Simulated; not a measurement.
At4+, configuration [Hg] 6p1 (the NIST ground configuration).

All-electron calculation, Dirac Kohn-Sham, LDA (Slater exchange, Perdew-Wang correlation), spin-unpolarised, spherical densities, finite nucleus; open shells fill j = l - 1/2 first; Fermi nuclear charge, rms radius 5.5391 fm. Program: a radial shooting solver on a logarithmic mesh with Libxc functionals.

Energy parts (hartree):
total: -22904.0921
kinetic: 26994.9852
electron-nucleus: -58127.3265
Hartree: 8630.3776
exchange-correlation: -402.1285

Orbitals (lengths in bohr, moments of r in powers of bohr; r(90%) holds 90 % of the orbital's charge):
| orbital | occ. | eigenvalue (hartree) | r(90%) | <r^4> | <r^2> | small-component weight |
|---|---|---|---|---|---|---|
| 1s1/2 | 2 | -3514.727 | 0.0281 | 2.964e-07 | 0.0003258 | 1.06e-01 |
| 2s1/2 | 2 | -637.9682 | 0.100 | 0.00004178 | 0.004861 | 2.46e-02 |
| 2p1/2 | 2 | -614.1032 | 0.0872 | 0.00002437 | 0.003397 | 2.47e-02 |
| 2p3/2 | 4 | -518.6650 | 0.0995 | 0.00004104 | 0.004573 | 2.15e-02 |
| 3s1/2 | 2 | -156.7920 | 0.244 | 0.001500 | 0.03146 | 8.33e-03 |
| 3p1/2 | 2 | -145.8732 | 0.235 | 0.001289 | 0.02846 | 8.29e-03 |
| 3p3/2 | 4 | -124.3633 | 0.259 | 0.001888 | 0.03473 | 7.35e-03 |
| 3d3/2 | 4 | -106.3867 | 0.233 | 0.001223 | 0.02634 | 7.24e-03 |
| 3d5/2 | 6 | -101.8590 | 0.240 | 0.001369 | 0.02803 | 7.00e-03 |
| 4s1/2 | 2 | -38.07119 | 0.521 | 0.03208 | 0.1493 | 2.92e-03 |
| 4p1/2 | 2 | -33.26605 | 0.528 | 0.03339 | 0.1504 | 2.83e-03 |
| 4p3/2 | 4 | -27.88432 | 0.577 | 0.04792 | 0.1806 | 2.46e-03 |
| 4d3/2 | 4 | -20.04409 | 0.595 | 0.05348 | 0.1849 | 2.26e-03 |
| 4d5/2 | 6 | -19.04006 | 0.611 | 0.05939 | 0.1950 | 2.17e-03 |
| 4f5/2 | 6 | -8.81110 | 0.653 | 0.07875 | 0.2043 | 1.81e-03 |
| 4f7/2 | 8 | -8.57214 | 0.662 | 0.08318 | 0.2101 | 1.78e-03 |
| 5s1/2 | 2 | -8.36511 | 1.12 | 0.6899 | 0.6960 | 8.42e-04 |
| 5p1/2 | 2 | -6.63821 | 1.19 | 0.8889 | 0.7810 | 7.54e-04 |
| 5p3/2 | 4 | -5.52970 | 1.32 | 1.318 | 0.9498 | 6.35e-04 |
| 5d3/2 | 4 | -3.06015 | 1.61 | 2.917 | 1.361 | 4.50e-04 |
| 5d5/2 | 6 | -2.91253 | 1.67 | 3.309 | 1.448 | 4.25e-04 |
| 6s1/2 | 2 | -2.12680 | 2.57 | 18.97 | 3.660 | 1.81e-04 |
| 6p1/2 | 1 | -1.67649 | 2.90 | 30.45 | 4.611 | 1.44e-04 |
| 6p3/2 | 0 | -1.50325 | 3.16 | 43.03 | 5.503 | 1.24e-04 |

The highest occupied level is 6p1/2 at -45.620 eV. For comparison, the ionisation energy in NIST's Atomic Spectra Database is 50.390 eV (semi-empirical). In exact Kohn-Sham theory the highest level is minus the ionisation energy, but local and semilocal functionals leave it too shallow, through self-interaction and a potential that decays too fast; potentials with the right tail come closer. The electron density at the nucleus is 3.489e+06 e/bohr^3. Summed over all electrons, <r^2> = 39.52 bohr^2, which gives a Langevin (diamagnetic) susceptibility term of -31.3 x 10^-6 cm^3/mol. The density falls to 0.001 e/bohr^3 at r = 3.40 bohr.

Beside tabulated values, note that spin-unpolarised runs miss the spin-polarisation part of the exchange energy of open shells.

Time and hardware: the run behind this took 0.22 s on one thread (processor not recorded).
